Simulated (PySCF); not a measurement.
CH₆F₂OSi₂, SMILES OC([SiH2]F)[SiH2]F. Heavy atoms are numbered as in [OH:1][CH:2]([SiH2:3][F:4])[SiH2:5][F:6]. Hydrogens are named by the atom that carries them.

Coordinates come from a ωB97X-D3(BJ)/def2-SVP optimisation. The structure was generated by enumeration, and PubChem lists no compound with its InChIKey, so it may never have been made. The values are those of a single conformer.

Method: CAM-B3LYP/def2-TZVP in PySCF.

ESP charges are fitted to the potential on shells at 1.4 to 2.0 van der Waals radii. Atomic charges (e), one atom of each kind:

```tsv
atom	Mulliken	IAO	meta-Löwdin	Löwdin	ESP fit
O1 (OH)	-0.44	-0.55	-0.53	-0.03	-0.53
C2 (CH)	-0.15	-0.52	-0.38	-0.56	-0.13
Si3 (SiH2)	0.51	1.12	0.96	0.22	0.44
F4	-0.33	-0.54	-0.50	-0.02	-0.25
H on O1	0.31	0.35	0.34	0.17	0.39
H on C2	0.13	0.17	0.15	0.16	0.20
H on Si3	-0.05	-0.16	-0.12	-0.04	-0.08
```

Give the Mayer and Wiberg (Löwdin basis) orders of the bonds. (Estimate from the structure and the level; the computed values follow.)


```csv
bond,Mayer,Wiberg
O1–C2,0.93,1.51
C2–Si3,0.98,1.12
Si3–F4,1.07,1.69
C2–Si5,0.98,1.12
Si5–F6,1.07,1.69
```
